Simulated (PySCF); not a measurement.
In(Cl)3(SH2) (Cl₃H₂InS), SMILES S.[In]([Cl])([Cl])[Cl] (of its parts, which are bonded in the computed structure), neutral, multiplicity 1.

Geometry optimised at B3LYP-D3(BJ)/def2-SVP. The structure was generated by enumeration; whether it is a known compound was not checked. The def2 effective core potentials stand for the cores of In; spin–orbit coupling is left out.

Method: PySCF with C-PCM-ωB97X/def2-SVP.

The values are the electrostatic part of the solvation free energy, E(continuum) − E(gas) at the gas-phase geometry, in a cavity of scaled van der Waals radii (PySCF's table); cavitation and dispersion terms are not included. A continuum can't describe solvent molecules that bind to the metal. In vacuum the orbital gap is 10.89 eV. The dipole moment in vacuum is 4.29 D.

| solvent | ε | ΔG(elec) (kcal/mol) | dipole (D) | gap (eV) |
|---|---|---|---|---|
| water | 78.36 | -11.7 | 5.32 | 10.81 |
| diethylether | 4.24 | -8.8 | 5.04 | 10.88 |
| dichloromethane | 8.93 | -10.4 | 5.19 | 10.84 |
